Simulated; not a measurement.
Cost and result up the ladder for C8H12Cl2FeN4 (relaxed from a model of cis-FeCl2(NCMe)4, whose bonding it doesn't keep) (27 atoms). Charge 0, multiplicity 5. Geometry: PBE-D4/def2-SVP.

```xyz
27

C     0.820   -1.437   -0.561
C     1.625   -1.694   -1.737
C     1.150    1.834   -0.877
C    -0.148    1.992   -1.510
C     1.455    0.969    2.870
C     2.663    1.766    2.935
C    -2.311   -1.315   -1.861
C    -3.312   -1.645   -0.861
Cl   -2.366    1.137    1.106
Cl   -2.017   -2.380    2.641
Fe   -1.088   -0.557    1.826
N     0.128   -1.192    0.350
N     2.184    1.691   -0.343
N     0.491    0.321    2.726
N    -1.491   -1.034   -2.651
H     2.089   -2.699   -1.681
H     2.422   -0.926   -1.812
H     0.962   -1.639   -2.626
H    -0.940    1.946   -0.728
H    -0.341    1.163   -2.223
H    -0.204    2.959   -2.046
H     3.455    1.220    3.484
H     2.474    2.732    3.445
H     2.995    1.953    1.890
H    -3.639   -0.713   -0.355
H    -2.877   -2.297   -0.073
H    -4.179   -2.154   -1.326
```

The program on 2 threads of AMD EPYC 7R13 on a shared host and a share (18 GiB) of an NVIDIA H100 80GB HBM3. Times are rough, and most runs start from the orbitals of an earlier one. PBE0-D4/def2-TZVP serves as the yardstick here, not as an exact answer. Differences are given only for rows in sets of like size (and for xTB, whose basis is part of the method), since another set adds its own error. Binding counts from free atoms at the same level (C triplet, Cl doublet, Fe quintet, N quartet, H doublet; other spins of the atoms weren't run), without zero-point energy or a counterpoise term.

Correlated methods freeze 27 core orbitals; core or outer-core shells of Fe are correlated, in sets that lack core-valence functions. Single mean-field runs in def2-TZVP are fitted with def2-universal-jkfit. In the quintet geometry the species has come apart into loosely held pieces. No other spin state of charge 0 was run.

Correlated methods converge slowly with the basis.

| level | functions | wall time | binding energy per atom (eV) | difference from PBE0-D4/def2-TZVP (eV) |
| --- | --- | --- | --- | --- |
| PBE-D4/def2-TZVP (with forces) | 563 | 4.6 s | 4.52 | 0.13 |
| PBE0-D4/def2-SVP | 295 | 5.5 s | 4.43 | – |
| PBE-D4/def2-SVP | 295 | 6.5 s | 4.58 | – |
| MP2/def2-TZVP | 563 | 6.5 s | 4.31 | -0.08 |
| r2SCAN-D4/def2-TZVP | 563 | 6.5 s | 4.36 | -0.02 |
| LDA (SPW92)/def2-TZVP | 563 | 8 s | 5.03 | 0.65 |
| PBE0-D4/def2-TZVP | 563 | 9 s | 4.38 | 0.00 |
